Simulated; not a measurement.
Cu(IH)H (C3H5CuN2), relaxed as a singlet with RKS PBE-D4/def2-SVP, starting from the GFN2-xTB geometry. Force threshold 0.02 eV/Å.

Start:

Cartesian coordinates in Å:
```
C -0.570 0.085 0.380
C 0.822 -0.247 -1.362
C 1.585 -0.118 -0.252
Cu -2.157 0.329 1.447
N -0.480 -0.120 -0.956
N 0.721 0.082 0.792
H -1.281 -0.171 -1.564
H 1.095 -0.413 -2.382
H 2.646 -0.153 -0.127
H 0.997 0.212 1.751
H -3.379 0.515 2.272
```

Problem. Estimate the energy that the relaxation releases and the steps that it takes.

Solution. 0.09 eV, in 5 steps; 7 s on 4 threads of Arm Neoverse V1 on a shared host. No frequencies were taken in this run, so the end may be a saddle point.

Problem. Does the start keep its bonding and symmetry?

Solution. By distances, no bond broke or formed. The bond that changes most is Cu4–H11, from 1.49 to 1.53 Å (atoms count from 1). Point group C2v at the start, C2v at the end, both within 0.05 Å.

Problem. Predict the relaxed structure.

Solution. 
```xyz
11

C    -0.5908    0.0896    0.3960
C     0.8314   -0.2501   -1.3799
C     1.6056   -0.1202   -0.2551
Cu   -2.1535    0.3273    1.4449
N    -0.4814   -0.1191   -0.9533
N     0.7202    0.0826    0.7926
H    -1.3026   -0.1681   -1.5563
H     1.1100   -0.4213   -2.4236
H     2.6911   -0.1560   -0.1263
H     0.9856    0.2158    1.7685
H    -3.4155    0.5196    2.2925
```
Bond lengths: 4 × C–N 1.37 to 1.39 Å; 1 × C–C 1.37 Å; 1 × C–Cu 1.90 Å; 2 × H–N 1.02 Å; 2 × C–H 1.09 Å; 1 × Cu–H 1.53 Å.
